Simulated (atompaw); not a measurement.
How hard is this americium (Am) PAW (atompaw) potential?

- Element: americium (Am)
- Generator: atompaw 4.2.0.5
- Type: PAW
- Functional: PBE
- Relativity: scalar-relativistic
- Frozen core: [Xe] 4f14 5d10
- Valence charge: 17
- Reference configuration: 5f6 6s2 6p6 6d0 7s0 7p0 (charge +3)
- Partial waves: 6s (bound): rc 2.55 bohr; 7s (bound, empty): rc 3.00 bohr; 6p (bound): rc 3.00 bohr; 7p (bound, empty): rc 3.00 bohr; 6d (bound, empty): rc 3.00 bohr; 6d channel at 3.6 Ry: rc 3.00 bohr; 5f (bound): rc 3.00 bohr; 5f channel at -1.25 Ry: rc 3.00 bohr
- Local potential: vpsmatchnc scheme with l = 4 at 0.5 Ry, radius 2.30 bohr
- Core correction: smooth core density matched at 2.80 bohr
- Augmentation charge: sinc compensation charge, radius 2.55 bohr; PAW radius 3.00 bohr; waves and projectors: custom rrkj vanderbiltortho

The pseudo-atom Hamiltonian at the reference potential is diagonalised in spherical Bessel functions j_l(qr) that vanish at 20 bohr, with q² up to the cutoff. All-electron valence levels (Ry): 6s -5.7146, 7s -1.6856, 6p -3.5802, 7p -1.2103, 6d -1.6870, 5f -2.1720.

Task: How do the lowest levels (Ry) of each channel move with the cutoff, and are there ghosts?

Result:

```
cutoff (Ry)     s #1     s #2     s #3     s #4     p #1     p #2     p #3     p #4     d #1     f #1  Σ f·Δε (mRy)
          8  -5.7123  -1.6854  -0.7815  -0.4613  -3.5770  -1.2100  -0.6090  -0.3748  -1.6719  -0.9679        7248.2
         10  -5.7142  -1.6855  -0.7830  -0.4633  -3.5798  -1.2101  -0.6091  -0.3749  -1.6853  -2.0373         811.3
         12  -5.7142  -1.6855  -0.7872  -0.4692  -3.5798  -1.2102  -0.6091  -0.3750  -1.6867  -2.1616          65.6
         15  -5.7144  -1.6856  -0.8046  -0.5138  -3.5801  -1.2103  -0.6093  -0.3752  -1.6867  -2.1716           2.9
         18  -5.7146  -1.6856  -1.4643  -0.7589  -3.5802  -1.2103  -0.6096  -0.3756  -1.6869  -2.1717           2.1
         21  -5.7146  -2.2778  -1.6856  -0.7691  -3.5802  -1.2103  -0.6100  -0.3762  -1.6870  -2.1718           1.0
         25  -5.7146  -3.1110  -1.6856  -0.7728  -3.5802  -1.2103  -0.6111  -0.3782  -1.6870  -2.1719           0.2
         30  -5.7146  -4.2780  -1.6856  -0.7753  -3.5802  -1.2103  -0.6160  -0.4092  -1.6870  -2.1719           0.2
         35  -5.7146  -5.2320  -1.6856  -0.7765  -3.5802  -1.2103  -0.9017  -0.6026  -1.6870  -2.1720           0.1
        400  -6.9200  -5.7146  -1.6856  -0.7784  -3.5802  -2.1657  -1.2103  -0.6078  -1.6870  -2.1720           0.0
```

Result: ghost states, extra bound levels that the all-electron valence spectrum of the same l lacks: s at -94.2 eV, p at -29.5 eV (a true bound ghost makes a file unfit for plane-wave use); 10 mRy is reached at 15 Ry and 1 mRy at 25 Ry.

Cost: the atompaw run behind this took 18 s (wall time) on one thread (processor not recorded).
